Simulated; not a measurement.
AlClH$_{5}$NSi (`[SiH3][NH][AlH][Cl]`). Charge 0, multiplicity 1.

Z-matrix (Å, degrees):
```
Si
N 1 1.731
H 1 1.489 2 111.4
H 1 1.489 2 111.5 3 119.8
H 1 1.482 2 107.9 3 -120.1
Al 2 1.771 1 132.0 3 120.2
H 2 1.013 1 113.8 3 -59.8
Cl 6 2.093 2 118.8 1 -0.0
H 6 1.571 2 120.8 1 -180.0
```

Problem. List the harmonic frequencies (cm⁻¹, unscaled) at PBE0-D4/def2-TZVP. (An estimate is asked.)

Solution. The program gave: 58, 98, 128, 263, 425, 498, 508, 588, 650, 718, 779, 940, 940, 957, 987, 1149, 1984, 2202, 2210, 2252, 3575.

Problem. Is this a minimum?

Solution. Yes, all 21 modes are real.

Problem. Give the ideal-gas thermochemistry at 298.15 K and 1 bar (rigid rotor, harmonic oscillator; point group Cs, symmetry number 1).

Solution. Zero-point energy 131.0 kJ/mol; H(298) − E = 151.8 kJ/mol; entropy 352.3 J/(mol·K), of which translation 167.4, rotation 115.2, vibration 69.8; G(298) − E = 46.7 kJ/mol. Modes under 100 cm⁻¹ are hindered rotations or soft bends, so the harmonic entropy is rough.

Problem. And at 400, 500, 600, 800 and 1000 K?

Solution. 
```csv
T (K),H − E (kJ/mol),S (J/mol/K),G − E (kJ/mol)
400,163.4,385.7,9.1
500,176.3,414.5,-30.9
600,190.5,440.4,-73.7
800,221.6,484.9,-166.4
1000,255.2,522.4,-267.2
```

Wall times of runs on this molecule (9 atoms): PBE0-D4/def2-TZVP relaxation, 67 s; PBE0-D4/def2-TZVP vibrational analysis, 3.2 min. They ran on 2 threads of Arm Neoverse V1. The hosts were shared, so the times are rough. The program was a development build.
